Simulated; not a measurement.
Species: the nobelium ion No+. Configuration: [Rn] 5f14 7s1. Calculated with a radial shooting solver on a logarithmic mesh with Libxc functionals: scalar-relativistic Kohn-Sham, PBEsol, spin-polarised, spherical densities, finite nucleus; open shells are filled with parallel spins first (spin-orbit coupling, left out, can overturn this in heavy ions); Fermi nuclear charge, rms radius 5.9 fm (estimated from 0.836 A^(1/3) + 0.57 fm); hard spherical wall at 10 bohr.

Unscreened Slater integrals over Kohn-Sham orbitals (hartree). They are taken over the spin-up orbitals. Empty in this configuration: 6d.

F0(7s,7s): 0.26726
F0(7s,5f): 0.33899
G3(7s,5f): 0.017634
F0(7s,6p): 0.32747
G1(7s,6p): 0.036335
F0(7s,6s): 0.33576
G0(7s,6s): 0.012062
F0(7s,6d): 0.28047
G2(7s,6d): 0.12499
F0(5f,5f): 0.86967
F2(5f,5f): 0.42475
F4(5f,5f): 0.27593
F6(5f,5f): 0.20223
F0(5f,6p): 0.66095
F2(5f,6p): 0.27893
G2(5f,6p): 0.17695
G4(5f,6p): 0.12998
F0(5f,6s): 0.78845
G3(5f,6s): 0.23770
F0(5f,6d): 0.39324
F2(5f,6d): 0.099454
F4(5f,6d): 0.048010
G1(5f,6d): 0.052112
G3(5f,6d): 0.037531
G5(5f,6d): 0.027799
F0(6p,6p): 0.57654
F2(6p,6p): 0.31290
F0(6p,6s): 0.64140
G1(6p,6s): 0.38163
F0(6p,6d): 0.37679
F2(6p,6d): 0.15352
G1(6p,6d): 0.15469
G3(6p,6d): 0.094901
F0(6s,6s): 0.74526
F0(6s,6d): 0.39051
G2(6s,6d): 0.061893
F0(6d,6d): 0.30202
F2(6d,6d): 0.15166
F4(6d,6d): 0.097630

Cost: the calculation behind this needed 0.4 s of wall time on one thread (processor not recorded).
